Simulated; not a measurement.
Geometry optimisation of CH5B2ClOSi.

```yaml
crystal:
  periodic: [false, false, false]
  atoms:
    - {symbol: B, position_ang: [-0.831789, 0.151570, 0.558014]}
    - {symbol: Si, position_ang: [0.052562, -0.813845, -1.183720]}
    - {symbol: Cl, position_ang: [0.098609, 0.188731, -2.997551]}
    - {symbol: B, position_ang: [1.046254, -0.183603, 0.397698]}
    - {symbol: C, position_ang: [0.629497, 1.183190, 0.837407]}
    - {symbol: O, position_ang: [-0.626116, 1.565306, 0.403690]}
    - {symbol: H, position_ang: [-1.550284, -0.363085, 1.384793]}
    - {symbol: H, position_ang: [-1.437173, -0.400674, -0.652756]}
    - {symbol: H, position_ang: [-0.181225, -2.275414, -1.393301]}
    - {symbol: H, position_ang: [1.853515, -0.883281, 0.969017]}
    - {symbol: H, position_ang: [1.011450, 1.774005, 1.697407]}
basis:
  gaussian: {orbitals: def2-TZVP}
hamiltonian: {xc: pbe0, dispersion: d4}
relax: {f_tol: 0.005, max_steps: 150}
```

```sh
$ dft run in.yaml --threads 4 --pin off --events-out ev --progress --plain
```

It prints (some lines left out):

```
Functional definition: PBE0
mean field -24908.01855466 eV, -915.3527986225 hartree, gradient 4.0e-5 eV, S^2 0.000000; 0 other end points of the search recorded, 0 dependent functions left out
relax step   1: F+E_penalty+E_count = -24908.27585334 eV  Δ(F+E_penalty+E_count) = +0.000e0 eV  max|allowed force component| = 5.792e-1 eV/Å  Δτ_max = 0.0000 Å  (30 SCF iters, accepted)
mean field -24908.06497008 eV, -915.3545043575 hartree, gradient 1.1e-5 eV, S^2 0.000000; 0 other end points of the search recorded, 0 dependent functions left out
relax step   2: F+E_penalty+E_count = -24908.32381764 eV  Δ(F+E_penalty+E_count) = -4.796e-2 eV  max|allowed force component| = 2.176e-1 eV/Å  Δτ_max = 0.0374 Å  (33 SCF iters, accepted)
mean field -24908.06996393 eV, -915.3546878784 hartree, gradient 9.2e-6 eV, S^2 0.000000; 0 other end points of the search recorded, 0 dependent functions left out
relax step   3: F+E_penalty+E_count = -24908.32928118 eV  Δ(F+E_penalty+E_count) = -5.464e-3 eV  max|allowed force component| = 1.380e-1 eV/Å  Δτ_max = 0.0165 Å  (34 SCF iters, accepted)
mean field -24908.07084911 eV, -915.3547204079 hartree, gradient 9.2e-6 eV, S^2 0.000000; 0 other end points of the search recorded, 0 dependent functions left out
relax step   4: F+E_penalty+E_count = -24908.33025126 eV  Δ(F+E_penalty+E_count) = -9.701e-4 eV  max|allowed force component| = 8.252e-2 eV/Å  Δτ_max = 0.0092 Å  (34 SCF iters, accepted)
mean field -24908.07212790 eV, -915.3547674025 hartree, gradient 9.9e-6 eV, S^2 0.000000; 0 other end points of the search recorded, 0 dependent functions left out
relax step   5: F+E_penalty+E_count = -24908.33170246 eV  Δ(F+E_penalty+E_count) = -1.451e-3 eV  max|allowed force component| = 7.155e-2 eV/Å  Δτ_max = 0.0213 Å  (34 SCF iters, accepted)
mean field -24908.07265910 eV, -915.3547869238 hartree, gradient 9.2e-6 eV, S^2 0.000000; 0 other end points of the search recorded, 0 dependent functions left out
relax step   6: F+E_penalty+E_count = -24908.33229217 eV  Δ(F+E_penalty+E_count) = -5.897e-4 eV  max|allowed force component| = 5.579e-2 eV/Å  Δτ_max = 0.0109 Å  (34 SCF iters, accepted)
mean field -24908.07279196 eV, -915.3547918063 hartree, gradient 9.3e-6 eV, S^2 0.000000; 0 other end points of the search recorded, 0 dependent functions left out
relax step   7: F+E_penalty+E_count = -24908.33243142 eV  Δ(F+E_penalty+E_count) = -1.393e-4 eV  max|allowed force component| = 3.178e-2 eV/Å  Δτ_max = 0.0047 Å  (35 SCF iters, accepted)
mean field -24908.07286570 eV, -915.3547945162 hartree, gradient 9.3e-6 eV, S^2 0.000000; 0 other end points of the search recorded, 0 dependent functions left out
relax step   8: F+E_penalty+E_count = -24908.33241508 eV  Δ(F+E_penalty+E_count) = +1.635e-5 eV  max|allowed force component| = 5.210e-2 eV/Å  Δτ_max = 0.0034 Å  (35 SCF iters, rejected (line search))
mean field -24908.07288484 eV, -915.3547952198 hartree, gradient 9.3e-6 eV, S^2 0.000000; 0 other end points of the search recorded, 0 dependent functions left out
relax step   9: F+E_penalty+E_count = -24908.33247152 eV  Δ(F+E_penalty+E_count) = -4.009e-5 eV  max|allowed force component| = 4.403e-3 eV/Å  Δτ_max = 0.0017 Å  (35 SCF iters, accepted)
mean field -24908.07288484 eV, -915.3547952197 hartree, gradient 1.3e-5 eV, S^2 0.000000; 1 other end points of the search recorded, 0 dependent functions left out
Total energy: -24908.33250786 eV, -915.3643361896 hartree
Atom 0 at    -0.827725     0.177577     0.574969 Å, force     0.001482     0.002757     0.000473 eV/Å
Atom 1 at     0.049413    -0.811599    -1.176066 Å, force    -0.001602     0.001782     0.003108 eV/Å
Atom 2 at     0.067631     0.200987    -2.945373 Å, force     0.000895    -0.001511    -0.000899 eV/Å
Atom 3 at     1.061782    -0.186737     0.382997 Å, force    -0.000909     0.003118     0.000434 eV/Å
Atom 4 at     0.625358     1.151064     0.821929 Å, force     0.004405    -0.000711    -0.002271 eV/Å
Atom 5 at    -0.604318     1.557671     0.349036 Å, force    -0.001055    -0.003562     0.002375 eV/Å
Atom 6 at    -1.556897    -0.304805     1.379947 Å, force    -0.000857    -0.001541    -0.000726 eV/Å
Atom 7 at    -1.404753    -0.432264    -0.624070 Å, force    -0.000099     0.000321    -0.002124 eV/Å
Atom 8 at    -0.157909    -2.254584    -1.406913 Å, force    -0.000641    -0.000135     0.000234 eV/Å
Atom 9 at     1.848119    -0.863582     0.967751 Å, force    -0.000214     0.000769    -0.000685 eV/Å
Atom 10 at     0.964598     1.709173     1.696491 Å, force    -0.001404    -0.001287     0.000083 eV/Å
Dipole moment:    -0.019658    -0.271293     0.034473 e Å
```

It took 46 s on 4 threads of a server CPU on a shared host, with 0.75 GiB of host memory at the peak.

Hardware for the timed runs behind this: 4 threads of Arm Neoverse V1. The machines were shared with other jobs. The program was a development build.
